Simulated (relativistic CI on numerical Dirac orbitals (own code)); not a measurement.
Radial Dirac CI calculation of Ac⁶⁴⁺.

Command:

```sh
python run_levels.py task.json out
```

Input:

```
atom Ac  Z=89  charge=64  electrons=25
nucleus A=227  rms_radius_fm=5.6697
hamiltonian dirac-coulomb  breit=on  qed=on  c_scale=1
orbitals kli  potential=per-configuration
slater_scale 1
correlation none
mixing on
grid step=0.0125 r_max=2.1
scf mixing=0.4 start=green max_iterations=150 tolerance=1e-06 node_fill=0.05
configurations
  [Ar] 3d7
  [Ne] 3s2 3p5 3d8
  [Ne] 3s2 3p4 3d9
  [Ne] 3s 3p6 3d8
  [Ne] 3p6 3d9
end
```

Output:

```
SCF 1: [Ar] 3d7
 iter      energy (Ha)   residual   last orbital (Ha)
    1    -21644.570379   7.27e+00   -376.48860
    2    -21741.829403   4.23e+00   -327.77280
    3    -21789.936718   1.59e-01   -266.89796
    4    -21790.069893   7.81e-02   -268.16964
    5    -21790.086719   3.95e-04   -267.23293
    6    -21790.086716   9.41e-05   -267.22900
    7    -21790.086715   6.10e-06   -267.22748
    8    -21790.086715   4.04e-08   -267.22757
SCF 2: [Ne] 3s2 3p5 3d8
 iter      energy (Ha)   residual   last orbital (Ha)
    1    -21611.519833   7.29e+00   -376.48860
    2    -21710.428034   4.24e+00   -327.50571
    3    -21759.264425   1.62e-01   -266.40784
    4    -21759.408709   8.01e-02   -267.70730
    5    -21759.426526   4.08e-04   -266.73862
    6    -21759.426520   1.39e-04   -266.73534
    7    -21759.426517   7.43e-06   -266.73321
    8    -21759.426517   6.18e-08   -266.73333
SCF 3: [Ne] 3s2 3p4 3d9
 iter      energy (Ha)   residual   last orbital (Ha)
    1    -21578.008668   7.32e+00   -376.48860
    2    -21678.625925   4.26e+00   -327.23892
    3    -21728.216297   1.65e-01   -265.92104
    4    -21728.371892   8.35e-02   -267.25404
    5    -21728.391687   4.75e-04   -266.24837
    6    -21728.391676   1.69e-04   -266.24464
    7    -21728.391670   8.19e-06   -266.24212
    8    -21728.391670   7.28e-08   -266.24225
SCF 4: [Ne] 3s 3p6 3d8
 iter      energy (Ha)   residual   last orbital (Ha)
    1    -21578.342706   7.30e+00   -376.48860
    2    -21678.423382   4.25e+00   -327.49909
    3    -21727.704016   1.65e-01   -266.44812
    4    -21727.859014   8.32e-02   -267.79989
    5    -21727.877494   4.77e-04   -266.80660
    6    -21727.877484   8.92e-05   -266.80143
    7    -21727.877481   5.49e-06   -266.79995
    8    -21727.877482   1.13e-08   -266.80003
SCF 5: [Ne] 3p6 3d9
 iter      energy (Ha)   residual   last orbital (Ha)
    1    -21511.484811   7.34e+00   -376.48860
    2    -21614.493939   4.26e+00   -327.22608
    3    -21664.969200   1.72e-01   -265.99814
    4    -21665.151483   8.70e-02   -267.43177
    5    -21665.170741   5.71e-04   -266.38510
    6    -21665.170722   1.46e-04   -266.37933
    7    -21665.170715   5.46e-06   -266.37710
    8    -21665.170715   6.99e-08   -266.37718
orbital energies (Ha): 2s -885.7271  2p1/2 -860.7239  2p3/2 -740.5117  3s -329.8393  3p1/2 -319.1773  3p3/2 -289.4774  3d3/2 -273.5817  3d5/2 -267.2276
configuration averages (Ha): Dirac-Coulomb, Breit, QED
  3s2 3p6 3d7                 -21790.086715   30.065339   23.004410
  3s2 3p5 3d8                 -21759.426517   29.815514   22.946872
  3s2 3p4 3d9                 -21728.391670   29.576734   22.889472
  3s 3p6 3d8                  -21727.877482   29.895292   22.650786
  3p6 3d9                     -21665.170715   29.743709   22.297982
levels: no., configuration, term, J, E (cm-1), weight
   1 3s2 3p6 3d7            4F   9/2              0.0  0.54
   2 3s2 3p6 3d7            2P   3/2         136364.9  0.49
   3 3s2 3p6 3d7            2D   5/2         218076.6  0.53
   4 3s2 3p6 3d7            4F   7/2        1310250.5  0.82
   5 3s2 3p6 3d7            4F   9/2        1371624.7  0.40
   6 3s2 3p6 3d7            4P   3/2        1416980.0  0.37
   7 3s2 3p6 3d7            4P   5/2        1442490.1  0.55
   8 3s2 3p6 3d7            2P   1/2        1449419.3  0.51
   9 3s2 3p6 3d7            2H   11/2       1456110.3  1.00
  10 3s2 3p6 3d7            2F   7/2        1540517.0  0.61
  11 3s2 3p6 3d7            2F   5/2        1579883.6  0.58
  12 3s2 3p6 3d7            2D   3/2        1777455.7  0.89
  13 3s2 3p6 3d7            4F   5/2        2689268.7  0.69
  14 3s2 3p6 3d7            4P   3/2        2737322.2  0.37
lowest total energy -21744.922423 Ha
end: converged
```

Against the reference input this run has: SCF tolerance 1e-06. The reference run ends at -21744.922423 Ha with Breit and QED terms. The change (SCF tolerance 1e-06) leaves the energy and the levels as they were.

Run time about 0.15 s of CPU on one thread of Neoverse-V1 (shared host).
